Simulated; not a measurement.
Results of a calculation; reference values are marked as such.
Problem. All-electron atom: Md62+ in [Kr] 4d3. Code: a radial shooting solver on a logarithmic mesh with Libxc functionals. Model: scalar-relativistic Kohn-Sham, SCAN, spin-polarised, spherical densities, finite nucleus; open shells are filled with parallel spins first (spin-orbit coupling, left out, can overturn this in heavy ions); meta-GGA in the generalised Kohn-Sham scheme; Fermi nuclear charge, rms radius 5.89 fm (estimated from 0.836 A^(1/3) + 0.57 fm). Some entries of the table are withheld. Estimate them.

orbital  occ.  eigenvalue (eV)  <r^2> (bohr^2)  <r> (bohr)
1s up       1        -150039.9       0.0001987     0.01181
1s down     1        -150039.5       0.0001987     0.01181
2s up       1        -32111.72        0.002924     0.04945
2s down     1        -32107.08        0.002924     0.04945
2p up       3        -26418.68        0.002767     0.04745
2p down     3        -26414.02        0.002767     0.04745
3s up       1        -10952.49         0.01837      0.1266
3s down     1        -10949.59         0.01836      0.1266
3p up       3        -9383.301         0.02034      0.1324
3p down     3        -9379.901         0.02032      0.1323
3d up       5        -8249.874             (1)         (2)
3d down     5        -8244.540             (3)         (4)
4s up       1        -5142.059         0.07297      0.2546
4s down     1        -5123.342         0.07302      0.2546
4p up       3        -4569.241         0.08274      0.2702
4p down     3        -4550.981         0.08285      0.2704
4d up       3        -4114.769         0.08243      0.2684

Solution. 
(1) 3d up <r^2> (bohr^2): 0.01693
(2) 3d up <r> (bohr): 0.1207
(3) 3d down <r^2> (bohr^2): 0.01692
(4) 3d down <r> (bohr): 0.1206

The run behind this took 0.2 s of wall time on one thread (processor not recorded).
